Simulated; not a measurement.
Reactions of GaH7OSi2 (`[SiH3]O[SiH2][GaH2]`).

Calculated with an electronic-structure code (gas phase, PBE0-D4/def2-TZVP geometries, no zero-point term in ΔE). CCSD(T)/CBS is the MP2 limit (def2-TZVPP, def2-QZVPP) plus CCSD(T) − MP2 in def2-TZVPP, frozen cores. This one scheme is used for every species. Double bonds are as drawn, so ΔE can hold a change between cis and trans. Functionals use def2-TZVPP. B3LYP here is the variant with VWN-RPA as its local correlation; programs differ in this. Open shells (•) are unrestricted, without spin–orbit coupling. For As, Ga outer-core shells are correlated without core-valence functions, which leaves a few kJ/mol of doubt a bond. Scalar relativity is left out up to krypton. Each species was taken in one conformer, which may not be the lowest.

| reaction | B2PLYP (kcal/mol) | B3LYP-D4 (kcal/mol) | MP2/CBS(def2) (kcal/mol) | HF/CBS(def2) (kcal/mol) | CCSD(T)/CBS(def2) (kcal/mol) |
| --- | --- | --- | --- | --- | --- |
| `[SiH3]O[SiH2][GaH2]` + `N[SiH3]` → `[SiH3]N[SiH2][GaH2]` + `O[SiH3]` | 9.3 | 9.0 | 8.1 | 11.1 | 8.4 |
| `[SiH3]O[SiH2][GaH2]` + CH₃SH → `CS[SiH2]O[SiH3]` + `[GaH3]` | -15.0 | -14.7 | -16.3 | -19.9 | -14.1 |
| `[SiH3]O[SiH2][GaH2]` + H₂O → `[OH][GaH2]` + `[SiH3]O[SiH3]` | -18.3 | -15.1 | -15.7 | -24.8 | -14.1 |
| `[SiH3]O[SiH2][GaH2]` + H–F → `F[SiH2][GaH2]` + `O[SiH3]` | -7.3 | -5.5 | -3.3 | -12.1 | -3.9 |
| `[SiH3]O[SiH2][GaH2]` + `[AsH3]` → `[GaH2][AsH2]` + `[SiH3]O[SiH3]` | -15.2 | -13.3 | -15.2 | -21.2 | -13.2 |
| `[SiH3]O[SiH2][GaH2]` + NH₃ → `N[SiH2]O[SiH3]` + `[GaH3]` | -15.6 | -13.6 | -14.1 | -24.1 | -12.7 |
| `[SiH3]O[SiH2][GaH2]` + CH₃NH₂ → `CN[SiH2][GaH2]` + `O[SiH3]` | 12.8 | 13.4 | 13.5 | 11.8 | 13.9 |
| `[SiH3]O[SiH2][GaH2]` + `B/C=C/O` → `B/C=C\O[SiH2][GaH2]` + `O[SiH3]` | 10.0 | 10.2 | 11.2 | 7.5 | 11.1 |
| `[SiH3]O[SiH2][GaH2]` → `[GaH2]`• + `[SiH2]O[SiH3]`• | 66.6 | 67.1 | 75.2 | 43.1 | 74.9 |
| `[SiH3]O[SiH2][GaH2]` → `[GaH3]` + `[SiH]O[SiH3]` | 45.2 | 46.5 | 52.2 | 39.0 | 49.3 |

Largest T1 diagnostic: 0.015, for `[OH][GaH2]`.

Wall times of runs on species here (2 to 14 atoms): PBE0-D4/def2-TZVPP single point (23 runs), 0.15 to 8 s each on 2 to 4 threads, plus one NVIDIA H100 GPU for one of the runs; PBE0-D4/def2-TZVP vibrational analysis (20 runs), 0.8 s to 4 min each on 2 to 4 threads, plus one NVIDIA H100 GPU for 2 of the runs. They ran on various AMD EPYC, Arm Neoverse and Intel Xeon processors (where recorded). Some hosts and some GPUs were shared with other jobs. The program was a development build.
